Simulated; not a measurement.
CH12N2Si3, SMILES C[SiH](N[SiH3])N[SiH3].

The structure is a stationary point at r2SCAN-D4/def2-SVP. The values are those of a single conformer.

Two levels are set side by side: PBE/def2-SVPD and PBE0/def2-SVPD. Energy differences of separate SCF runs at the same geometry; the states with an electron removed or added have multiplicity 2 and 2. Differences are taken from unrounded values.

| quantity | PBE0 |
|---|---|
| vertical ionisation energy (eV) | 8.89 |
| vertical singlet–triplet gap (eV) | 5.85 |

### Question
What does PBE give, and how far is it from PBE0? (An estimate is asked for; the answer gives what the named calculation found.)

### Answer

```tsv
quantity	PBE	PBE minus PBE0
vertical ionisation energy (eV)	8.44	-0.45
vertical singlet–triplet gap (eV)	5.28	-0.56
```
